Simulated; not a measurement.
Consider the ligand exchange at the Si–N bond: `CC[N]([AlH2])[SiH3]` + CH₃SH → `CS[SiH3]` + `CC[NH][AlH2]`.

Gas-phase electronic energies from the program, PBE0-D4/def2-TZVP geometries. CBS: MP2 limit from def2 TZ/QZ plus the TZ coupled-cluster correction, frozen cores. This one scheme is used for every species. DFT in def2-TZVPP. One conformer a species, not always the lowest.

```json
{"level": "CAM-B3LYP", "ΔE (kJ/mol)": "-10.4"}
{"level": "HF/def2-SVP", "ΔE (kJ/mol)": "-9.0"}
```

What does CCSD(T)/CBS give? (Best estimate.)

The program gave: -7.3 kJ/mol. The listed levels differ from it by -3.1, -1.7 kJ/mol.

Largest T1 diagnostic among the species: 0.012.

From BLYP to BHLYP (50 % exact exchange), in def2-TZVPP and without D4, ΔE moves by +7.6 kJ/mol. At CCSD(T), def2-SVP lies +3.5 kJ/mol from the extrapolated value and def2-TZVPP +3.0 kJ/mol.

CCSD(T)/CBS has its own doubt, a few kJ/mol and more with outer-core shells, so smaller differences from it don't rank the levels.

Wall times of runs on species here (6 to 15 atoms): PBE0-D4/def2-TZVPP single point (4 runs), 0.35 to 5.5 s each; CCSD(T)/def2-TZVPP single point (4 runs), 1.4 s to 19 min each. They ran on 2 to 4 threads of various Arm Neoverse and Intel Xeon processors. The hosts were shared, and the program was a development build.
